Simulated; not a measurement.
Reactions of C2H5NSi, SMILES `[SiH3]C1=CN1`.

Isolated molecules relaxed with PBE0-D4/def2-TZVP; ΔE leaves out vibrations. CCSD(T)/CBS is the MP2 limit (def2-TZVPP, def2-QZVPP) plus CCSD(T) − MP2 in def2-TZVPP, frozen cores. This one scheme is used for every species. DFT in def2-TZVPP. Elements past krypton have def2 core potentials. For As, Se, Sn outer-core shells are correlated without core-valence functions, which leaves a few kJ/mol of doubt a bond. Scalar relativity is left out up to krypton. One conformer a species, not always the lowest.

```json
{"reaction": "`[SiH3]C1=CN1` + `C[AsH]C` → `C[As](C)[SiH3]` + `C1=CN1`", "CCSD(T)/CBS(def2) (kJ/mol)": "3"}
{"reaction": "`[SiH3]C1=CN1` + `[NH2][Sn][OH]` → `[NH2][Sn][O][SiH3]` + `C1=CN1`", "CCSD(T)/CBS(def2) (kJ/mol)": "-80"}
{"reaction": "`[SiH3]C1=CN1` + `O[SiH]1C[Se]1` → `[SiH3][SiH]1C[Se]1` + `OC1=CN1`", "CCSD(T)/CBS(def2) (kJ/mol)": "174"}
{"reaction": "`[SiH3]C1=CN1` + `O[Si](O)(F)O[SiH3]` → `O[Si](F)(O[SiH3])O[SiH3]` + `C1=CN1`", "CCSD(T)/CBS(def2) (kJ/mol)": "-73"}
{"reaction": "`[SiH3]C1=CN1` → `C1=C[SiH2]N1`", "CCSD(T)/CBS(def2) (kJ/mol)": "-261"}
{"reaction": "`[SiH3]C1=CN1` + H–F → `FC1=CN1` + SiH₄", "CCSD(T)/CBS(def2) (kJ/mol)": "?"}
{"reaction": "`[SiH3]C1=CN1` + `OB(O[SiH3])O[SiH3]` → `[SiH3]OB(O[SiH3])O[SiH3]` + `C1=CN1`", "CCSD(T)/CBS(def2) (kJ/mol)": "?"}
{"reaction": "`[SiH3]C1=CN1` + `C[Si](F)(F)C=O` → `O=C[Si](F)(F)[SiH3]` + `CC1=CN1`", "CCSD(T)/CBS(def2) (kJ/mol)": "67"}
{"reaction": "`[SiH3]C1=CN1` + `OC(O)=S` → `OC(=S)O[SiH3]` + `C1=CN1`", "CCSD(T)/CBS(def2) (kJ/mol)": "-65"}
{"reaction": "`[SiH3]C1=CN1` + `[CH3][Al]([CH3])[Cl]` → `[CH3][Al]([SiH3])[Cl]` + `CC1=CN1`", "CCSD(T)/CBS(def2) (kJ/mol)": "?"}
```

(1) Fill in the missing values. (Best estimate.)

Largest T1 diagnostic: 0.017, for `[NH2][Sn][OH]`.

Results:

(1) The program gave: `[SiH3]C1=CN1` + H–F → `FC1=CN1` + SiH₄: +130.4 kJ/mol; `[SiH3]C1=CN1` + `OB(O[SiH3])O[SiH3]` → `[SiH3]OB(O[SiH3])O[SiH3]` + `C1=CN1`: -71.7 kJ/mol; `[SiH3]C1=CN1` + `[CH3][Al]([CH3])[Cl]` → `[CH3][Al]([SiH3])[Cl]` + `CC1=CN1`: +40.8 kJ/mol.

Wall-clock times of runs on species here (2 to 16 atoms): PBE0-D4/def2-TZVPP single point (24 runs), 0.15 to 11 s each on 2 to 4 threads, plus one NVIDIA H100 GPU for 3 of the runs; PBE0-D4/def2-TZVP vibrational analysis (18 runs), 1.2 s to 4.6 min each on 2 to 4 threads, plus one NVIDIA H100 GPU for one of the runs. They ran on various AMD EPYC, Arm Neoverse and Intel Xeon processors (where recorded). Some hosts and some GPUs were shared, and the program was a development build.
